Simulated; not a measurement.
CH5BClFOSi (`FCO[SiH2]BCl`), relaxed with RKS PBE-D4/def2-SVP from a rough embedded geometry. The force threshold is 0.03 eV/Å; the program also tests the step.

Charge 0, multiplicity 1.

Start:

```xyz
11

F     1.221    1.794   -2.106
C     0.903    0.675   -1.363
O    -0.430    0.817   -0.999
Si   -0.916   -0.513    0.104
B    -0.356   -0.191    1.861
Cl   -0.693   -1.437    3.177
H     1.031   -0.241   -1.947
H     1.576    0.636   -0.435
H    -0.247   -1.731   -0.433
H    -2.342   -0.639    0.007
H     0.252    0.830    2.134
```

```json
{"step": "1", "energy (eV)": "-26931.5044", "largest force (eV/Å)": "2.959", "largest move (Å)": "0.000"}
{"step": "2", "energy (eV)": "-26931.8925", "largest force (eV/Å)": "1.563", "largest move (Å)": "0.120"}
{"step": "3", "energy (eV)": "-26931.9995", "largest force (eV/Å)": "0.457", "largest move (Å)": "0.111"}
{"step": "4 (rejected)", "energy (eV)": "-26931.8787", "largest force (eV/Å)": "1.296", "largest move (Å)": "0.200"}
{"step": "5", "energy (eV)": "-26932.0313", "largest force (eV/Å)": "0.179", "largest move (Å)": "0.096"}
{"step": "6", "energy (eV)": "-26932.0432", "largest force (eV/Å)": "0.092", "largest move (Å)": "0.100"}
{"step": "7", "energy (eV)": "-26932.0473", "largest force (eV/Å)": "0.036", "largest move (Å)": "0.144"}
{"step": "8 (rejected)", "energy (eV)": "-26932.0395", "largest force (eV/Å)": "0.372", "largest move (Å)": "0.199"}
{"step": "9", "energy (eV)": "-26932.0495", "largest force (eV/Å)": "0.090", "largest move (Å)": "0.063"}
{"step": "10", "energy (eV)": "-26932.0513", "largest force (eV/Å)": "0.185", "largest move (Å)": "0.099"}
{"step": "11", "energy (eV)": "-26932.0525", "largest force (eV/Å)": "0.180", "largest move (Å)": "0.046"}
{"step": "17", "energy (eV)": "-26932.0803", "largest force (eV/Å)": "0.277", "largest move (Å)": "0.199"}
{"step": "23", "energy (eV)": "-26932.1607", "largest force (eV/Å)": "0.292", "largest move (Å)": "0.080"}
{"step": "29", "energy (eV)": "-26932.1741", "largest force (eV/Å)": "0.070", "largest move (Å)": "0.022"}
{"step": "35", "energy (eV)": "-26932.1787", "largest force (eV/Å)": "0.070", "largest move (Å)": "0.048"}
{"step": "41", "energy (eV)": "-26932.1924", "largest force (eV/Å)": "0.084", "largest move (Å)": "0.078"}
{"step": "47", "energy (eV)": "-26932.2144", "largest force (eV/Å)": "0.078", "largest move (Å)": "0.078"}
{"step": "53 (rejected)", "energy (eV)": "-26932.2123", "largest force (eV/Å)": "0.453", "largest move (Å)": "0.195"}
{"step": "59", "energy (eV)": "-26932.2339", "largest force (eV/Å)": "0.092", "largest move (Å)": "0.096"}
{"step": "65", "energy (eV)": "-26932.2523", "largest force (eV/Å)": "0.155", "largest move (Å)": "0.085"}
{"step": "71", "energy (eV)": "-26932.2615", "largest force (eV/Å)": "0.103", "largest move (Å)": "0.076"}
{"step": "77", "energy (eV)": "-26932.2773", "largest force (eV/Å)": "0.078", "largest move (Å)": "0.060"}
{"step": "83", "energy (eV)": "-26932.3075", "largest force (eV/Å)": "0.150", "largest move (Å)": "0.021"}
{"step": "89", "energy (eV)": "-26932.3375", "largest force (eV/Å)": "0.134", "largest move (Å)": "0.043"}
{"step": "95 (rejected)", "energy (eV)": "-26932.3430", "largest force (eV/Å)": "0.118", "largest move (Å)": "0.024"}
{"step": "96", "energy (eV)": "-26932.3438", "largest force (eV/Å)": "0.010", "largest move (Å)": "0.011"}
```

End:

```xyz
11

F     0.620    1.432    0.461
C     0.997    0.254   -1.336
O    -0.210   -0.101   -1.444
Si   -1.177   -0.690    0.008
B    -0.106    0.525    1.319
Cl    1.121   -0.645    2.110
H     1.372    1.032   -2.032
H     1.705   -0.287   -0.673
H    -0.933   -2.176    0.020
H    -2.567   -0.479   -0.536
H    -0.822    1.134    2.102
```

It took 2.5 min on 4 threads of an Intel Xeon Platinum 8259CL on a shared host, with 0.25 GiB of host memory at the peak.
